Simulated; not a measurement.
Results of a calculation; reference values are marked as such.
Ionisation ladder of silver, from Ag XXIII to Ag XLIV. Each ion is in the ground configuration listed by NIST, and IE = E(next ion) - E(this ion). Code: a radial shooting solver on a logarithmic mesh with Libxc functionals. Model: scalar-relativistic Kohn-Sham, LDA (Slater exchange, VWN5 correlation), spin-polarised, spherical densities, finite nucleus; open shells are filled with parallel spins first (spin-orbit coupling, left out, can overturn this in heavy ions); Fermi nuclear charge, rms radius 4.5454 fm.

Ag XXIII: configuration [Ar] 3d7; E (hartree) -5058.57777; IE, Delta-SCF (eV) 1082.3; IE, NIST (eV) 1082; kind theory; error (eV) +0.3
Ag XXIV: configuration [Ar] 3d6; E (hartree) -5018.80353; IE, Delta-SCF (eV) 1149.6; IE, NIST (eV) 1149; kind theory; error (eV) +0.6
Ag XXV: configuration [Ar] 3d5; E (hartree) -4976.55658; IE, Delta-SCF (eV) 1237.4; IE, NIST (eV) 1231; kind theory; error (eV) +6.4
Ag XXVI: configuration [Ar] 3d4; E (hartree) -4931.08274; IE, Delta-SCF (eV) 1309.3; IE, NIST (eV) 1308; kind theory; error (eV) +1.3
Ag XXVII: configuration [Ar] 3d3; E (hartree) -4882.96808; IE, Delta-SCF (eV) 1382.4; IE, NIST (eV) 1382; kind theory; error (eV) +0.4
Ag XXVIII: configuration [Ar] 3d2; E (hartree) -4832.16634; IE, Delta-SCF (eV) 1456.7; IE, NIST (eV) 1460; kind theory; error (eV) -3.3
Ag XXIX: configuration [Ar] 3d1; E (hartree) -4778.63462; IE, Delta-SCF (eV) 1532.0; IE, NIST (eV) 1535; kind theory; error (eV) -3.0
Ag XXX: configuration [Ar]; E (hartree) -4722.33465; IE, Delta-SCF (eV) 1761.8; IE, NIST (eV) 1747; kind semi-emp.; error (eV) +14.8
Ag XXXI: configuration [Ne] 3s2 3p5; E (hartree) -4657.59097; IE, Delta-SCF (eV) 1829.6; IE, NIST (eV) 1811; kind semi-emp.; error (eV) +19.1
Ag XXXII: configuration [Ne] 3s2 3p4; E (hartree) -4590.35616; IE, Delta-SCF (eV) 1896.8; IE, NIST (eV) 1888; kind semi-emp.; error (eV) +8.8
Ag XXXIII: configuration [Ne] 3s2 3p3; E (hartree) -4520.65121; IE, Delta-SCF (eV) 1984.2; IE, NIST (eV) 1979; kind semi-emp.; error (eV) +5.2
Ag XXXIV: configuration [Ne] 3s2 3p2; E (hartree) -4447.73263; IE, Delta-SCF (eV) 2054.7; IE, NIST (eV) 2077; kind semi-emp.; error (eV) -22.3
Ag XXXV: configuration [Ne] 3s2 3p1; E (hartree) -4372.22472; IE, Delta-SCF (eV) 2124.5; IE, NIST (eV) 2131; kind semi-emp.; error (eV) -6.5
Ag XXXVI: configuration [Ne] 3s2; E (hartree) -4294.15223; IE, Delta-SCF (eV) 2301.5; IE, NIST (eV) 2302; kind semi-emp.; error (eV) -0.5
Ag XXXVII: configuration [Ne] 3s1; E (hartree) -4209.57333; IE, Delta-SCF (eV) 2376.2; IE, NIST (eV) 2372.0; kind semi-emp.; error (eV) +4.2
Ag XXXVIII: configuration [Ne]; E (hartree) -4122.24822; IE, Delta-SCF (eV) 5611.6; IE, NIST (eV) 5558; kind semi-emp.; error (eV) +53.6
Ag XXXIX: configuration [He] 2s2 2p5; E (hartree) -3916.02722; IE, Delta-SCF (eV) 5804.4; IE, NIST (eV) 5753; kind semi-emp.; error (eV) +51.4
Ag XL: configuration [He] 2s2 2p4; E (hartree) -3702.72069; IE, Delta-SCF (eV) 5994.4; IE, NIST (eV) 5966; kind semi-emp.; error (eV) +28.4
Ag XLI: configuration [He] 2s2 2p3; E (hartree) -3482.43076; IE, Delta-SCF (eV) 6253.6; IE, NIST (eV) 6170; kind semi-emp.; error (eV) +83.6
Ag XLII: configuration [He] 2s2 2p2; E (hartree) -3252.61451; IE, Delta-SCF (eV) 6455.4; IE, NIST (eV) 6551; kind semi-emp.; error (eV) -95.6
Ag XLIII: configuration [He] 2s2 2p1; E (hartree) -3015.38341; IE, Delta-SCF (eV) 6654.1; IE, NIST (eV) 6785; kind semi-emp.; error (eV) -130.9
Ag XLIV: configuration [He] 2s2; E (hartree) -2770.85146; IE, Delta-SCF (eV) 7080.2; IE, NIST (eV) 7082; kind semi-emp.; error (eV) -1.8

Reference values: NIST Atomic Spectra Database (exp. = measured, semi-emp. = semi-empirical, theory = theoretical value adopted there). Errors are taken from the NIST values before rounding. The ionisation energy per charge of the ion left behind rises most, in proportion, at Ag XXXVIII ([Ne]), from 64.223 to 147.67 eV. Against the entries that are not theoretical the mean signed error is +0.1 % and the largest -1.9 %. Open shells are spherical and high-spin; term and fine-structure splittings are not resolved.

Run times: 23 timed runs behind this needed 0.03 to 0.12 s of wall time each (median 0.09 s), on one thread (processor not recorded).
